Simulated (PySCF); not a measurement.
# How methods differ on the ionisation energy of Am⁷⁵⁺

Am⁷⁵⁺ [Ar] 3d2 (3F) → Am⁷⁶⁺ [Ar] 3d1 (2D), as a difference of total energies. All numbers are calculated (PySCF 2.14, no relativity, point nucleus, in an even-tempered Gaussian basis (16 s from 26 bohr⁻², ratio 2.5; 10 p from 34 bohr⁻², ratio 2.5; 7 d from 34 bohr⁻², ratio 2.5; 4 f from 120 bohr⁻², ratio 2.7; 3 g from 180 bohr⁻², ratio 2.7)). Correlated levels: outer shells: [Ne] frozen; virtual orbitals above 40 to 60 times the deepest correlated orbital energy dropped. The calculations carry no spin-orbit coupling.

```json
{"method": "UHF", "ionisation energy (eV)": "9538.5"}
{"method": "LDA", "ionisation energy (eV)": "9534.8"}
{"method": "PBE", "ionisation energy (eV)": "9536.9"}
{"method": "PBE0", "ionisation energy (eV)": "9537.7"}
{"method": "r2SCAN", "ionisation energy (eV)": "9540.7"}
{"method": "M06", "ionisation energy (eV)": "9535.9"}
{"method": "BP86", "ionisation energy (eV)": "9537.8"}
{"method": "MP2 (outer shells)", "ionisation energy (eV)": "9536.6"}
{"method": "SCS-MP2 (outer shells)", "ionisation energy (eV)": "9536.6"}
```

Spin-orbit coupling is strong in these open shells (close to jj coupling). The scalar numbers leave it out and a first-order estimate fails, so it can dominate the gap to the real levels.

All relativistic terms are absent from these numbers, so their closeness to the reference says little about the methods.

For comparison: 9770 ± 100 eV (theoretical estimate listed by NIST; NIST Atomic Spectra Database, ionization energies).
